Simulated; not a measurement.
cis-[FeBr2(acac)2]- (C10H14Br2FeO4⁻). Total charge -1; sextet. Geometry PBE-D4/def2-SVP; atoms count from 1.

```tsv
atom	x (Å)	y (Å)	z (Å)
Br1	-3.818	0.509	-1.322
Br2	-1.194	-0.533	-3.861
C3	-0.866	-0.371	1.534
C4	-0.488	0.265	2.866
C5	-0.796	-1.784	1.405
C6	-1.184	-2.481	0.236
C7	-1.144	-4.001	0.233
C8	0.264	2.476	-1.184
C9	0.251	3.996	-1.146
C10	1.422	1.787	-0.754
C11	1.562	0.375	-0.817
C12	2.886	-0.253	-0.396
Fe13	-1.433	-0.007	-1.485
O14	-1.217	0.434	0.626
O15	-1.582	-1.953	-0.849
O16	-0.802	1.941	-1.621
O17	0.671	-0.436	-1.198
H18	-0.236	-0.474	3.652
H19	0.380	0.938	2.702
H20	-1.324	0.905	3.214
H21	-0.482	-2.373	2.279
H22	-0.836	-4.431	1.206
H23	-0.441	-4.337	-0.557
H24	-2.144	-4.391	-0.044
H25	1.208	4.433	-0.801
H26	0.009	4.385	-2.156
H27	-0.569	4.327	-0.475
H28	2.281	2.381	-0.409
H29	3.646	0.490	-0.084
H30	3.284	-0.859	-1.235
H31	2.692	-0.957	0.441
```

Single mean-field runs in def2-TZVP are fitted with def2-universal-jkfit. Another isomer (sextet) lies 0.08 eV lower at PBE0-D4/def2-TZVP; other spin states weren't run for this one.

(1) Estimate the Mulliken populations of the heavy atoms from the PBE0/def2-TZVP orbitals of the program.

(2) Where does the spin sit?

(3) And the Mayer bond orders between heavy atoms (over 0.3)?

## Answers

(1) 
```
atom  charge (e)  spin (α − β)  d electrons
 Br1       -0.51          0.22            –
 Br2       -0.51          0.22            –
  C3        0.40          0.00            –
  C4       -0.41          0.01            –
  C5       -0.46          0.01            –
  C6        0.41          0.00            –
  C7       -0.39          0.01            –
  C8        0.41          0.00            –
  C9       -0.39          0.01            –
 C10       -0.46          0.01            –
 C11        0.40          0.00            –
 C12       -0.41          0.01            –
Fe13        0.76          4.24         5.95
 O14       -0.39          0.06            –
 O15       -0.37          0.07            –
 O16       -0.37          0.07            –
 O17       -0.39          0.06            –
```
Mulliken values depend strongly on the basis.

(2) Summed by element: Br 0.44, C 0.05, Fe 4.24, O 0.27, H 0.00, of 5 unpaired in all. Largest on single atoms: Fe13 4.24, Br2 0.22, Br1 0.22.

(3) Br1–Fe13 0.87 (2.45 Å); Br2–Fe13 0.87 (2.45 Å); Fe13–O14 0.35 (2.17 Å); Fe13–O15 0.50 (2.05 Å); Fe13–O16 0.50 (2.05 Å); Fe13–O17 0.35 (2.17 Å); C3–C4 0.95 (1.52 Å); C3–C5 1.33 (1.42 Å); C3–O14 1.55 (1.26 Å); C5–C6 1.37 (1.41 Å); C6–C7 0.96 (1.52 Å); C6–O15 1.49 (1.27 Å); C8–C9 0.97 (1.52 Å); C8–C10 1.37 (1.41 Å); C8–O16 1.49 (1.27 Å); C10–C11 1.33 (1.42 Å); C11–C12 0.95 (1.52 Å); C11–O17 1.55 (1.26 Å).
